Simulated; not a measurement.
# MP2, SCS-MP2 and SOS-MP2 from spin components

System: BF$_{3}$ (SMILES FB(F)F), singlet, at a GFN2-xTB geometry. Level: MP2/def2-SVP. Sums are taken with unrounded values, so a last digit can differ.

The program was given this input:
Input:
```yaml
crystal:
  periodic: [false, false, false]
  atoms:
    - {symbol: B, position_ang: [-0.00000000, 0.00000000, -0.00000000]}
    - {symbol: F, position_ang: [-0.00659779, 1.30036204, -0.00088081]}
    - {symbol: F, position_ang: [1.12944220, -0.64446528, 0.00325160]}
    - {symbol: F, position_ang: [-1.12284440, -0.65589676, -0.00237079]}
basis:
  gaussian:
    orbitals: def2-SVP
magnetization: {spin_polarized: false}
correlation: {method: mp2}
```

It gave an SCF energy of -322.936337 Eh, a same-spin correlation energy of -0.175611 Eh and an opposite-spin one of -0.452544 Eh.

Work out the MP2, SCS-MP2 (6/5 and 1/3) and SOS-MP2 (1.3 and 0) correlation and total energies.

MP2: -0.452544 + (-0.175611) = -0.628155 Eh, total -323.564491 Eh, as the program printed. SCS-MP2: 1.2 × (-0.452544) + (-0.175611)/3 = -0.601589 Eh, total -323.537926 Eh. SOS-MP2: 1.3 × (-0.452544) = -0.588307 Eh, total -323.524643 Eh. Opposite spins carry 72 % of the MP2 correlation; same-spin pairs are already kept apart by exchange.
